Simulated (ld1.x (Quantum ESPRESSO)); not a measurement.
Cutoff test, Ni, TM

| Item | Value |
| --- | --- |
| Element | nickel (Ni) |
| Generator | ld1.x (Quantum ESPRESSO) 7.5 |
| Type | norm-conserving Troullier–Martins (Kleinman–Bylander form) |
| Functional | LDA (PZ) |
| Relativity | scalar-relativistic |
| Frozen core | [Ar] |
| Valence charge | 10 |
| Reference configuration | 3d7 4s0 4p0 (charge +3) |
| Partial waves | 4s (bound, empty): rc 1.55 bohr; 4p (bound, empty): rc 1.95 bohr; 4f channel at 0.4 Ry: rc 2.00 bohr; 3d (bound): rc 1.00 bohr |
| Local potential | the d channel |
| Core correction | a·sin(br)/r model core inside 0.65 bohr |

The pseudo-atom Hamiltonian at the reference potential is diagonalised in spherical Bessel functions j_l(qr) that vanish at 20 bohr, with q² up to the cutoff. All-electron valence levels (Ry): 4s -2.4662, 4p -1.8665, 3d -3.4827.

How do the lowest levels (Ry) of each channel move with the cutoff, and are there ghosts?

```csv
cutoff (Ry),s #1,s #2,p #1,p #2,f #1,d #1,d #2,Σ f·Δε (mRy)
8,-2.5167,-1.1255,-1.8593,-0.8353,-0.6103,-1.3793,-0.6664,14723.9
25,-17.1379,-2.4535,-2.5725,-1.8649,-0.6139,-1.6871,-0.7646,12568.8
50,-26.6728,-2.4644,-9.9656,-1.8664,-0.6140,-2.1077,-0.8719,9624.6
100,-30.1055,-2.4660,-15.4543,-1.8665,-0.6140,-3.0339,-1.0189,3141.0
180,-30.5070,-2.4662,-16.3018,-1.8665,-0.6140,-3.4737,-1.0651,63.1
400,-30.5125,-2.4662,-16.3129,-1.8665,-0.6140,-3.4827,-1.0661,0.0
```

Result: ghost states, extra bound levels that the all-electron valence spectrum of the same l lacks: s at -415.1 eV, p at -221.9 eV (a true bound ghost makes a file unfit for plane-wave use); 10 mRy is reached at 230 Ry and 1 mRy at over 300 Ry.

Its largest configuration-test error is -420 meV.

Cost: the run behind this took 1.3 s of wall time on one thread (processor not recorded).
